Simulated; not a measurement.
Basis-set extrapolation for C2H6BN, SMILES `CB1CN1` (PBE0-D4/def2-TZVP geometry, frozen core). Multiplicity 1, RHF reference.

```
                      def2-TZVPP   def2-QZVPP
                 HF  -158.405561  -158.413139
    MP2 correlation    -0.649281    -0.691682
CCSD(T) correlation    -0.710688      not run
```

Energies in hartree. Use E(X) = E(∞) + A·exp(−7.88·√X) for Hartree–Fock and E(X) = E(∞) + B·X^(−2.97) for correlation, with X = 3 and 4, and add CCSD(T) minus MP2 of the smaller set to the MP2 limit.

Task: What is the CCSD(T) energy at the basis-set limit?

Result: HF limit: -158.413139 + (-0.007578) × 0.13774 = -158.41418. MP2 limit: -0.691682 + (-0.042401) × 0.74074 = -0.72309. Higher-order term: -0.710688 − (-0.649281) = -0.06141. Total: -159.19868 hartree, 216.4 kJ/mol below CCSD(T)/def2-TZVPP.

Wall times of runs on this molecule (10 atoms): PBE0-D4/def2-TZVPP single point, 2.8 s; PBE0-D4/def2-TZVP vibrational analysis, 2 min. They ran on 2 threads of Arm Neoverse V1. The hosts were shared with other jobs. The program was a development build.
